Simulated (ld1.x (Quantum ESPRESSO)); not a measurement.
## Building the ultrasoft potential for neodymium (Nd) (PBE, fully relativistic).

The input file (ld1.x (Quantum ESPRESSO) 7.5):

```
&input
   title='Nd', zed=60., rel=2, dft='PBE', iswitch=3,
   config='[Xe] 4f4 5d0 6s1.75 6p0.25', rel_dist='average',
   nld=7, rlderiv=4.40, eminld=-2.0, emaxld=5.0, deld=0.02
 /
 &inputp
   pseudotype=3, tm=.true., lloc=-1, rcloc=1.50,
   nlcc=.true., rcore=0.90,
   which_augfun='PSQ', rmatch_augfun=0.95,
   file_pseudopw='Nd.UPF', file_wfcaegen='ae.wfc', file_wfcncgen='nc.wfc', file_beta='beta', file_chi='chi', file_wfcusgen='us.wfc'
 /
8
6S  1  0   1.75   0.00  2.55  3.20  0.0
6S  1  0   0.00   1.20  2.55  3.20  0.0
6P  2  1   0.25   0.00  3.05  4.05  0.0
6P  2  1   0.00   2.25  3.05  4.05  0.0
5D  3  2   0.00   0.00  3.25  3.90  0.0
5D  3  2   0.00   1.30  3.25  3.90  0.0
4F  4  3   4.00   0.00  1.15  1.50  0.0
4F  4  3   0.00   2.05  1.15  1.50  0.0
 &test
   configts(1)='4f4 5d0 6s1.75 6p0.25'
 /
```

Command:

```bash
ld1.x < Nd.in > Nd.out
```

Resulting log (shortened: banner, matrices, multipoles, cross overlaps and the repeated all-electron block are left out):

```
[... start of the log left out ...]
      Wfc-us  4F rcutus= 1.500  Estimated cut-off energy=   117.59 Ry

     Q pseudized with Bessel functions
     Expected ecutrho=     671.7528 due to l1=  2   l2=  3

       Warning: n=1, l=0 expected 0 nodes, found 1
       Setting wfc to zero for this iteration
       (This warning will only be printed once per wavefunction)

       Zero norm: self consistency problem; state:  5 (l=  0, j=0.5)

     ------------------- End of pseudopotential generation -------------------

 state nlj           4           3   3.5000000000000000       not converged
     Computing logarithmic derivative in   4.42347

       Warning: n=4, l=3 expected 0 nodes, found 1
       Setting wfc to zero for this iteration
       (This warning will only be printed once per wavefunction)

       Zero norm: self consistency problem; state:  1 (l=  3, j=2.5)
       Zero norm: self consistency problem; state:  2 (l=  3, j=3.5)
       Zero norm: self consistency problem; state:  5 (l=  0, j=0.5)

       Warning: n=2, l=1 expected 0 nodes, found 1
       Setting wfc to zero for this iteration
       (This warning will only be printed once per wavefunction)

       Zero norm: self consistency problem; state:  6 (l=  1, j=0.5)

 %%%%%%%%%%%%%%%%%%%%%%%%%%%%%%%%%%%%%%%%%%%%%%%%%%%%%%%%%%%%%%%%%%%%%%%%%%%%%%
     Error in routine chargeps (1):
     negative rho
 %%%%%%%%%%%%%%%%%%%%%%%%%%%%%%%%%%%%%%%%%%%%%%%%%%%%%%%%%%%%%%%%%%%%%%%%%%%%%%

     stopping ...
```

The run stopped because the pseudo-density turned negative during the self-consistent test, most likely because a state had been found with a wrong node count and its wave set to zero before.

The run took about 1.4 s on one core of a shared server CPU.
